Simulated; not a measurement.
All-electron atom: the aluminium ion Al11+ in 1s1 2s1 (not the ground configuration).

All-electron calculation, Dirac Kohn-Sham, PBE, spin-unpolarised, spherical densities, finite nucleus; Fermi nuclear charge, rms radius 3.061 fm. Program: a radial shooting solver on a logarithmic mesh with Libxc functionals.

Energy parts (hartree):
part                      energy
total                 -102.57596
kinetic                103.02141
electron-nucleus      -208.83627
Hartree                  7.58906
exchange-correlation    -4.35016

Orbitals (lengths in bohr, moments of r in powers of bohr; r(90%) holds 90 % of the orbital's charge):
| orbital | occ. | eigenvalue (hartree) | r(90%) | <r^2> |
|---|---|---|---|---|
| 1s1/2 | 1 | -78.27370 | 0.207 | 0.01806 |
| 2s1/2 | 1 | -17.86588 | 0.736 | 0.2722 |
| 2p1/2 | 0 | -17.36918 | 0.659 | 0.2029 |
| 2p3/2 | 0 | -17.32997 | 0.660 | 0.2040 |
| 3s1/2 | 0 | -7.53009 | 1.60 | 1.401 |
| 3d3/2 | 0 | -7.26130 | 1.34 | 0.9053 |
| 3d5/2 | 0 | -7.25802 | 1.34 | 0.9063 |

The highest occupied level is 2s1/2 at -486.16 eV. Summed over all electrons, <r^2> = 0.2903 bohr^2, which gives a Langevin (diamagnetic) susceptibility term of -0.23 x 10^-6 cm^3/mol.

The calculation behind this took 0.05 s of wall time on one thread of Arm Neoverse N1. The host was shared with other jobs, which can slow a run.
